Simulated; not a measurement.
Calculated with an electronic-structure code (gas phase, PBE0-D4/def2-TZVP geometries, no zero-point term in ΔE). CCSD(T)/CBS adds triple-zeta CCSD(T) − MP2 to the extrapolated MP2 energy (def2 sets, frozen cores). This one scheme is used for every species, atoms too. For atomizations the MP2-based limit and the directly extrapolated one differ by several kJ/mol either way, and by 10 to 25 for some Ge, Se and Sn compounds, so smaller differences from it don't rank the levels. Functionals use def2-TZVPP. B3LYP here is the variant with VWN-RPA as its local correlation; programs differ in this. HSE06 is defined as in plane-wave codes. No spin–orbit coupling; open shells (•) take unrestricted orbitals. Spin–orbit coupling would lower the free atoms: a little for C, O; clearly for Br. For Br outer-core shells are correlated without core-valence functions, so the limit isn't a true one: a few kJ/mol of doubt a bond, and 10 to 20 or more in all where bonds break to atoms. Scalar relativity is left out up to krypton. Each species was taken in one conformer, which may not be the lowest.

Consider the atomization: `[OH][Zn][CH2]Br` → Br• + C• + 3 H• + O• + Zn (atom).

```csv
level,ΔE (kcal/mol),difference from CCSD(T)/CBS
LDA (SPW92),588.6,84.1
PBE-D4,513.3,8.8
revPBE-D4,496.6,-7.9
BLYP-D4,494.7,-9.8
B97M-V,496.0,-8.5
PBE0-D4,500.3,-4.2
B3LYP-D4,493.4,-11.1
r2SCANh-D4,501.1,-3.4
r2SCAN0-D4,493.7,-10.8
HSE06-D4,500.8,-3.7
BHLYP-D4,474.2,-30.3
CAM-B3LYP-D4,498.8,-5.7
ωB97X-V,502.6,-1.9
B2PLYP,493.0,-11.5
PBE-QIDH,499.6,-4.9
PBE,510.3,5.8
revPBE,487.9,-16.6
BLYP,488.1,-16.4
r2SCAN,505.7,1.2
PBE0,497.8,-6.7
B3LYP,488.4,-16.1
r2SCAN0,492.9,-11.6
HSE06,498.4,-6.1
BHLYP,470.0,-34.5
CAM-B3LYP,496.2,-8.3
LC-ωPBE,504.5,0.0
HF/def2-SVP,337.5,-167.0
MP2/def2-SVP,477.9,-26.6
CCSD/def2-SVP,456.3,-48.2
CCSD(T)/def2-SVP,462.3,-42.2
HF/def2-TZVPP,338.2,-166.3
MP2/def2-TZVPP,505.5,1.0
SCS-MP2/def2-TZVPP,496.1,-8.4
CCSD/def2-TZVPP,477.5,-27.0
CCSD(T)/def2-TZVPP,487.8,-16.7
HF/def2-QZVPP,340.1,-164.4
SCS-MP2/def2-QZVPP,507.1,2.6
HF/CBS(def2),340.4,-164.1
MP2/CBS(def2),522.2,17.7
CCSD/CBS(def2),494.2,-10.3
CCSD(T)/CBS,504.5,0
```

Largest T1 diagnostic among the species: 0.017.

At CCSD(T), def2-SVP lies −42.2 kcal/mol from the extrapolated value and def2-TZVPP −16.7 kcal/mol: correlation converges slowly with the basis, and small sets miss more of it in the bonded molecule than in its fragments. Leaving LDA and LC-ωPBE aside and taking each functional with its dispersion term where it has one, the values spread over 39.1 kcal/mol, from BHLYP-D4 to PBE-D4. LDA lies +78.3 kcal/mol from PBE without D4, its usual overbinding.

Wall times of runs on species here (7 atoms): revPBE-D4/def2-TZVPP single point, 2.1 s; LC-wPBE/def2-TZVPP single point, 2.9 s; BHLYP-D4/def2-TZVPP single point, 4.1 s; r2SCAN0-D4/def2-TZVPP single point, 6 s; wB97X-V/def2-TZVPP single point, 8.5 s; PBE0-D4/def2-TZVP vibrational analysis, 2.1 min. They ran on 4 threads of Arm Neoverse V2. The hosts were shared with other jobs. The program was a development build.
